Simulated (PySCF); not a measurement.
C$_{2}$H$_{6}$Si (SMILES C[Si]C), singlet, at a GFN2-xTB geometry, atoms displaced at random by about 0.08 Å a coordinate.

Here is a job for PySCF.
```python
from pyscf import gto, scf, dft

mol = gto.Mole()
mol.atom = '''
    Si   -0.11764087    0.16478319    0.60505034
    C     0.66559317    1.31461293   -0.58203764
    H     0.80135769    2.14207077   -0.17761759
    H     0.34928387    1.40906712   -1.53430842
    H     1.76397106    0.78346701   -0.64533409
    C    -0.31342115   -1.31074163   -0.43783131
    H     0.72534857   -1.79589505   -0.76647508
    H    -0.97761611   -1.30945401   -1.32152695
    H    -0.89971510   -2.30001171    0.17257741
'''
mol.basis = 'sto-3g'
mol.verbose = 4
mol.build()

mf = dft.RKS(mol)
mf.xc = 'tpss'
mf.kernel()
g = mf.nuc_grad_method()
grad = g.kernel()
```

Problem. What does this run give for the total energy, number of basis functions, Mulliken (on the basis functions themselves) charges in atom order?

Solution. 
```
Item                                                                                                                                            Result
------------------------------------------------------------------  ----------------------------------------------------------------------------------
total energy                                                                                                                              -364.9207 Eh
number of basis functions                                                                                                                           25
Mulliken (on the basis functions themselves) charges in atom order  Si1 0.52, C2 -0.46, H3 0.09, H4 0.08, H5 0.04, C6 -0.36, H7 0.04, H8 0.05, H9 0.00
```
